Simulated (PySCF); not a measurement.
C3H7ClOSi, SMILES [SiH2](CCC=O)Cl. Atoms are numbered in the order given.

```xyz
13

O      1.4266     1.3386     1.2628
C      1.8849     0.3070     1.6898
C      1.4590    -1.0334     1.1779
C      0.7027    -0.9441    -0.1404
Si    -0.5313     0.4871    -0.2920
Cl    -2.0210    -0.2609    -1.5710
H      2.6335     0.3232     2.5186
H      0.8259    -1.4649     1.9786
H      2.3392    -1.6979     1.1301
H      0.1405    -1.8717    -0.3246
H      1.4108    -0.8433    -0.9803
H     -0.0197     1.6960    -0.9819
H     -1.2279     0.7885     0.9885
```

The structure is a stationary point at PBE0-D3(BJ)/def2-SVP. The structure was generated by enumeration, and PubChem lists no compound with its InChIKey, so it may never have been made. Other conformers were not sampled.

Level of theory: PBE0/def2-TZVP run with PySCF.

ESP charges are fitted to the potential on shells at 1.4 to 2.0 van der Waals radii. Atomic charges (e):

| atom | IAO | ESP fit | meta-Löwdin | Mulliken | Löwdin |
|---|---|---|---|---|---|
| O1 | -0.38 | -0.40 | -0.38 | -0.27 | 0.16 |
| C2 | 0.28 | 0.40 | 0.29 | 0.12 | ___ |
| C3 | -0.31 | -0.15 | -0.24 | -0.19 | -0.29 |
| C4 | -0.56 | 0.00 | -0.46 | -0.34 | ___ |
| Si5 | 0.82 | 0.17 | 0.69 | 0.34 | -0.04 |
| Cl6 | -0.38 | -0.23 | -0.35 | -0.30 | ___ |
| H7 | 0.12 | 0.02 | 0.09 | 0.10 | ___ |
| H8 | 0.17 | 0.08 | 0.14 | 0.14 | ___ |
| H9 | 0.16 | 0.05 | 0.13 | 0.14 | ___ |
| H10 | 0.17 | 0.03 | 0.14 | 0.15 | 0.15 |
| H11 | 0.16 | 0.05 | 0.13 | 0.14 | 0.15 |
| H12 | -0.12 | -0.01 | -0.09 | -0.01 | -0.03 |
| H13 | -0.13 | -0.02 | -0.10 | -0.02 | -0.03 |

Q: Complete the blanks. (The exact figures need the calculation; the answer reports its results.)

A: 
- C2, Löwdin: -0.28
- C4, Löwdin: -0.40
- Cl6, Löwdin: 0.15
- H7, Löwdin: 0.12
- H8, Löwdin: 0.17
- H9, Löwdin: 0.15

Computed Mayer and Wiberg (Löwdin basis) orders of the bonds:
```csv
bond,Mayer,Wiberg
O1–C2,2.02,2.69
C2–C3,0.98,1.28
C3–C4,1.00,1.26
C4–Si5,0.96,1.12
Si5–Cl6,1.08,1.73
C2–H7,0.96,0.87
C3–H8,0.91,0.81
C3–H9,0.94,0.83
C4–H10,0.94,0.84
C4–H11,0.94,0.84
Si5–H12,0.94,0.94
Si5–H13,0.95,0.93
```
